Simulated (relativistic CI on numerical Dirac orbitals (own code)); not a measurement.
**Hyperfine structure of Th⁷⁰⁺, mass number 229**

Computed by Dirac-Coulomb-Breit CI, orbitals from a KLI potential per configuration, model QED (radiative potential, 1s self-energy scaled to tabulated hydrogen-like ionisation energies), unscaled Slater integrals (own radial code, finite nucleus).

Configuration list (outside the closed core [Ne]): 3s2.3p6.3d2, 3s2.3p5.3d3, 3s.3p6.3d3, 3s2.3p6.3d.4s, 3s2.3p6.3d.4p, 3s2.3p6.3d.4d, 3s2.3p5.3d2.4s, 3s2.3p6.3d.4f, 3s2.3p5.3d2.4p, 3s2.3p5.3d2.4d, 3s2.3p6.4s2, 3p6.3d4, 3p5.3d5, 3p5.3d4.4s. Double excitations out of closed p, d and f shells are left out; levels of such configurations are missing from the list, as are those of other unlisted configurations, and high levels can miss mixing partners. These lack a partner that the ground configuration has and come out too high: 3s2.3p5.3d2.4p, 3s2.3p5.3d2.4d.

Nuclear spin I = 5/2, μ = 0.46 μN, Q = 3.11 b (tables of Stone and Pyykkö). The electronic factors are computed for point nuclear moments, without core polarisation or the Bohr-Weisskopf and QED corrections.

```tsv
Level	E (eV)	A (MHz)	B (MHz)
3s2.3p6.3d2 3F_2	0.000	41440	14600
3s2.3p6.3d2 3F_3	184.498	23070	180000
3s2.3p6.3d2 1G_4	202.427	25030	1.01e+06
3s2.3p6.3d2 3P_1	205.390	-3553	204000
3s2.3p6.3d2 3F_4	379.268	15730	483000
```

Levels with J = 0, under 50 % of one LS term, or S terms without an open s electron are left out. Small factors come from cancelling terms and can be off by tens of per cent or more.

At this charge energies of transitions that change n are usually good to better than 1 %, and those within a shell (Δn = 0) to a few per cent.

Task: Give the hyperfine levels of 3s2.3p6.3d2 3F_2 relative to its centre of gravity.

Result: With K = F(F + 1) − I(I + 1) − J(J + 1), E = AK/2 + B[¾K(K + 1) − I(I + 1)J(J + 1)]/[2I(2I − 1)J(2J − 1)]: F = 1/2: -279900, F = 3/2: -224300, F = 5/2: -128000, F = 7/2: 14540, F = 9/2: 210800 MHz.

LS names give the leading component of a level, which can be under half, so a name can repeat, a term be missing and a line seem to break the LS rules.

Timing: the run behind this took 1.6 s of wall time on one thread of Arm Neoverse N1. The host was shared with other jobs.
